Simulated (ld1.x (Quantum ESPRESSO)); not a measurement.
## Logarithmic derivatives: lutetium, PAW

lutetium (Lu), PAW, made with ld1.x (Quantum ESPRESSO) 7.5 (PBE, scalar-relativistic). Core [Kr] 4d10, reference 4f14 5s2 5p6 5d1 6s2 6p0. Waves: 5s (bound): rcut 2.25, rcutus 2.40 bohr; 6s (bound): rcut 2.25, rcutus 2.40 bohr; 5p (bound): rcut 1.85, rcutus 1.95 bohr; 6p (bound, empty): rcut 1.85, rcutus 1.95 bohr; 5d (bound): rcut 2.70, rcutus 3.15 bohr; 5d channel at 2.5 Ry: rcut 2.70, rcutus 3.15 bohr; 4f (bound): rcut 0.95, rcutus 1.20 bohr; 4f channel at 0.6 Ry: rcut 0.95, rcutus 1.20 bohr. Local part: all-electron potential smoothed inside 2.10 bohr (lloc = -1). Core correction: a·sin(br)/r model core, default radius (ld1.x builds one for every PAW set, though the input has nlcc=.false.). Augmentation charge: BG, radius 0.95 bohr.

The phase is arctan(r·u′/u) with u = r·R(r), unwrapped; energies in Ry, scanned from -6 to 5 Ry. A pole is an energy at which the radial function vanishes at the test radius. The pseudo phase is shifted by a multiple of π to meet the all-electron one at the reference energy, and phase errors are pseudo minus all-electron; the curves can meet again beyond the range given. Levels narrower than the energy grid can be missing from the lists of poles.

Problem. For each channel, where are the poles, and over which energies does the pseudopotential scatter like the atom?

Solution.

```tsv
channel	radius (bohr)	reference energy (Ry)	poles, all-electron	poles, pseudo	unbroken range about the reference energy with phases within 0.05 rad	phase error 1 Ry above the reference energy (rad)
s	3.38	-0.34	-4.49, 0.85	-4.49, 0.86	below 2.7	+0.001
p	3.38	-0.10	-2.30, 1.90	-2.30, 1.81, 4.83	below 2.6	-0.005
d	3.38	-0.13	0.25, 3.85	0.24, 3.81	the whole range	-0.004
f	3.38	-0.71	-0.71, 2.59	-0.71, 2.59	below 4.2	+0.000
```

The ghost test of this file was not conclusive. Its overlap operator is not positive definite in a basis up to 400 Ry (lowest eigenvalue s -0.02, p -0.27), so the file is unfit for use: the generalised eigenproblem breaks down once the basis is large enough, and its test numbers describe a broken file.

Phases in the d channel:

| E (Ry) | all-electron | pseudo |
| --- | --- | --- |
| -6.00 | 1.449 | 1.449 |
| -5.74 | 1.447 | 1.446 |
| -5.48 | 1.444 | 1.443 |
| -5.22 | 1.440 | 1.440 |
| -4.96 | 1.437 | 1.437 |
| -4.70 | 1.433 | 1.433 |
| -4.44 | 1.429 | 1.429 |
| -4.18 | 1.425 | 1.425 |
| -3.92 | 1.420 | 1.419 |
| -3.66 | 1.414 | 1.414 |
| -3.40 | 1.408 | 1.408 |
| -3.14 | 1.401 | 1.401 |
| -2.88 | 1.394 | 1.393 |
| -2.62 | 1.385 | 1.384 |
| -2.36 | 1.374 | 1.373 |
| -2.10 | 1.361 | 1.360 |
| -1.84 | 1.345 | 1.345 |
| -1.58 | 1.325 | 1.324 |
| -1.32 | 1.297 | 1.296 |
| -1.06 | 1.257 | 1.256 |
| -0.80 | 1.188 | 1.187 |
| -0.54 | 1.037 | 1.035 |
| -0.28 | 0.398 | 0.396 |
| -0.02 | -1.212 | -1.212 |
| 0.24 | -1.567 | -1.569 |
| 0.50 | -1.701 | -1.703 |
| 0.76 | -1.800 | -1.804 |
| 1.02 | -1.916 | -1.921 |
| 1.28 | -2.103 | -2.112 |
| 1.54 | -2.525 | -2.542 |
| 1.80 | -3.441 | -3.457 |
| 2.06 | -4.107 | -4.111 |
| 2.32 | -4.371 | -4.371 |
| 2.58 | -4.497 | -4.497 |
| 2.84 | -4.571 | -4.572 |
| 3.10 | -4.621 | -4.622 |
| 3.36 | -4.659 | -4.661 |
| 3.62 | -4.689 | -4.692 |
| 3.88 | -4.715 | -4.719 |
| 4.14 | -4.739 | -4.745 |
| 4.40 | -4.762 | -4.771 |
| 4.66 | -4.786 | -4.800 |
| 4.92 | -4.813 | -4.835 |

Time and hardware: the run behind this needed 4.2 s (wall time) on one thread (processor not recorded).
